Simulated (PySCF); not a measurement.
Work out the structure from these simulated measurements.

Formula: C3H12InP.

| Quantity | Value |
| --- | --- |
| 1H NMR | chemical shifts (computed TMS as zero) by class: 2.72 (3 H), -0.18 (9 H) ppm [GIAO KT2/pcSseg-1 (def2-TZVP on In)] |
| 13C NMR | chemical shifts (computed TMS as zero) by class: -8.0 (3 C) ppm [GIAO KT2/pcSseg-1 (def2-TZVP on In)] |
| NMR, other nuclei | isotropic shieldings of nuclei other than C and H, by class: 560 (1 P) ppm [GIAO KT2/pcSseg-1 (def2-TZVP on In)] |
| Rotational structure | rotational constants A, B, C: 2.109, 1.329, 1.328 GHz [PBE0-D3(BJ)/def2-SVP] |
| Triplet | lowest triplet excitation (Tamm–Dancoff): 5.30 eV [TDA PBE0/def2-SVPD] |
| Dipole | 2.98 D [PBE0/def2-SVPD] |

Gas-phase values; electronic properties from PySCF, density fitting. Levels stand in brackets. Isolated species at its PBE0-D3(BJ)/def2-SVP geometry, gas phase. Atoms past krypton carry effective core potentials; spin–orbit coupling is left out. NMR values are class means; diastereotopic atoms form classes of their own.

Question: Propose a structure and show how it fits.

Answer: 3 carbons fall into 1 class: carbon bonded to In and 3 H (-8.0 ppm, 3 C). Hydrogen classes from least to most shielded: 3 H on a phosphorus bonded to In and 3 H (2.72 ppm), 9 H on 3 like atoms (carbon bonded to In and 3 H) (-0.18 ppm). The other shieldings belong to: 560 ppm, phosphorus bonded to In and 3 H. By its constants the optimised geometry is a nearly prolate symmetric top. Structure: `[CH3][In]([CH3])([CH3])<-[PH3]` (In(PH3)Me3). The assignments are read from this structure; whether some other isomer fits the data as well wasn't checked. NMR values of atoms bound to In lack the spin–orbit term that these neighbours bring.

Wall time of the runs with 17 atoms in the input: KT2/pcSseg-1 In:def2-TZVP NMR shielding, 38 s; TDDFT PBE0/def2-SVPD, 48 s; PBE0-D3(BJ)/def2-SVP geometry optimisation, 2.7 min. They ran on one thread of Arm Neoverse V1. Each time covers all that its run computed. The hosts were shared with other jobs.
